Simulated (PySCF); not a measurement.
CH5FGaNO. Atoms are numbered in the order given.

```xyz
10

Ga    -0.2173     0.1985     0.2101
F     -1.8896     0.4112     0.6842
O      0.0602    -1.0537    -1.0222
C      1.3318    -1.3796    -1.5298
H      1.2520    -2.3119    -2.1145
H      1.7299    -0.5988    -2.2074
H      2.0870    -1.5520    -0.7374
N      1.0546     1.1648     1.0522
H      0.8108     1.9363     1.6635
H      2.0093     1.2242     0.7174
```

The structure is a stationary point at B3LYP-D3(BJ)/def2-SVP. The structure was generated by enumeration; whether it is a known compound was not checked. One conformer was computed; it need not be the lowest.

These are HF/def2-TZVP run with PySCF values and carry that method's errors.

Atomic charges (e):

```tsv
atom	Mulliken	IAO	meta-Löwdin	Löwdin
Ga1	1.12	1.44	1.30	0.31
F2	-0.50	-0.61	-0.58	-0.19
O3	-0.55	-0.71	-0.68	-0.06
C4	-0.11	-0.09	-0.02	-0.34
H5	0.11	0.13	0.10	0.10
H6	0.09	0.10	0.07	0.09
H7	0.09	0.09	0.07	0.09
N8	-0.78	-0.89	-0.74	-0.33
H9	0.27	0.27	0.24	0.16
H10	0.26	0.27	0.24	0.16
```
